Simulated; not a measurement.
Someone proposes this structure and relaxes it. Cyclopentasilane (intended: SMILES [SiH2]1[SiH2][SiH2][SiH2][SiH2]1), all coordinates scaled by 0.88.

```xyz
15

Si     0.7066     1.0435     1.2026
Si     1.6562    -0.4903     0.2177
Si     0.2332    -1.4695    -0.9012
Si    -1.5205    -0.4092    -0.7453
Si    -1.0809     1.3431     0.2368
H      0.4971     0.7189     2.4370
H      1.4258     2.1118     1.2917
H      2.2832    -1.2852     1.0189
H      2.5979    -0.0317    -0.5401
H      0.0865    -2.6944    -0.5168
H      0.6027    -1.5896    -2.1336
H     -2.4037    -1.0869    -0.0877
H     -2.0849    -0.2130    -1.8898
H     -0.9719     2.3143    -0.6107
H     -2.0273     1.7383     1.0205
```
Charge 0, spin multiplicity 1.

The numbers are results of PBE/def2-TZVP, restricted, not measurements.

After 13 energy evaluations the energy has fallen by 200.6 kcal/mol and the intended bonds are there. The end point (C1): very flat minimum (lowest mode 6 cm⁻¹; its symmetry is not resolved).

Final geometry:
```xyz
15

Si     0.6964     1.0653     1.4993
Si     1.9058    -0.4679     0.1808
Si     0.2662    -1.6675    -1.0351
Si    -1.7638    -0.4932    -0.7227
Si    -1.1185     1.6148     0.1060
H      0.1740     0.3666     2.7200
H      1.5100     2.2442     1.9395
H      2.7954    -1.3654     0.9865
H      2.7630     0.2965    -0.7840
H      0.1453    -3.0757    -0.5360
H      0.6322    -1.7194    -2.4878
H     -2.5710    -1.1934     0.3301
H     -2.5881    -0.4182    -1.9720
H     -0.6229     2.4647    -1.0267
H     -2.2240     2.3487     0.8021
```

Bonds are judged by distance (1.2 times the sum of covalent radii, 1.32 for bridging hydrogen, 1.5 where pieces are held stiffly; atoms across a flat four-ring of two O, N, S or halogen bridges, and doubly bridged s-block atoms, are not joined).
